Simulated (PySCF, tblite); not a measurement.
Isomers of C7H8FO (doublet state), one GFN2-xTB conformer each. Single-point energies are computed at B3LYP/pcH-1 (PySCF, gas phase, no added dispersion term), electronic only. GFN2-xTB treats the open shell by occupation alone, and not every SCF solution was tested for stability.

```tsv
SMILES	GFN2-xTB relative energy (kJ/mol)
C=CC(C=C)=CO[CH]F	0.0
C=CC(=[C]OCF)C=C	71.3
[H]/[C]=C\C(C=C)=C/OCF	89.4
```

Conformers: `[CH2:1]=[CH:2][C:3]([CH:4]=[CH2:5])=[CH:6][O:7][CH:8][F:9]` (doublet state) with C1–C2–C3–C4 27°, C2–C3–C4–C5 23°, C3–C6–O7–C8 -171°, C6–O7–C8–F9 -18°; `[CH2:1]=[CH:2][C:3](=[C:4][O:5][CH2:6][F:7])[CH:8]=[CH2:9]` (doublet state) with C1–C2–C3–C4 171°, C3–C4–O5–C6 -154°, C4–O5–C6–F7 -82°, C2–C3–C8–C9 157°; `[H]/[C:1]=[CH:2]\[C:3]([CH:4]=[CH2:5])=[CH:6]/[O:7][CH2:8][F:9]` (doublet state) with C1–C2–C3–C4 26°, C2–C3–C4–C5 17°, C3–C6–O7–C8 -170°, C6–O7–C8–F9 71°.

Q: What does B3LYP/pcH-1 give for the same structures?

A: 
| SMILES | B3LYP/pcH-1 E (Eh) | B3LYP/pcH-1 (kJ/mol) | GFN2-xTB (kJ/mol) | point group |
| --- | --- | --- | --- | --- |
| C=CC(C=C)=CO[CH]F | -446.51774 | 0.0 | 0.0 | C1 |
| C=CC(=[C]OCF)C=C | -446.50261 | 39.7 | 71.3 | C1 |
| [H]/[C]=C\C(C=C)=C/OCF | -446.49827 | 51.1 | 89.4 | C1 |

Both levels put the same isomer lowest; measured from each level's own lowest isomer, the values differ by up to 38.3 kJ/mol ([H]/[C]=C\C(C=C)=C/OCF: 89.4 against 51.1). Neighbours under 21 kJ/mol apart (C=CC(=[C]OCF)C=C and [H]/[C]=C\C(C=C)=C/OCF) can change places with a better method, another conformer or zero-point energy.

Q: What happens when harmonic zero-point energies from GFN2-xTB frequencies are added?

A: 
| SMILES | ZPE (kJ/mol) | electronic (kJ/mol) | with ZPE (kJ/mol) |
| --- | --- | --- | --- |
| C=CC(C=C)=CO[CH]F | 331.3 | 0.0 | 0.0 |
| C=CC(=[C]OCF)C=C | 332.1 | 39.7 | 40.6 |
| [H]/[C]=C\C(C=C)=C/OCF | 328.9 | 51.1 | 48.8 |

The zero-point energies span 3.2 kJ/mol. The order is unchanged.

Wall time of the runs with 17 atoms in the input: PySCF (3 runs), 86 s to 1.8 min each. They ran on one thread of Arm Neoverse V2. The hosts were shared with other jobs.
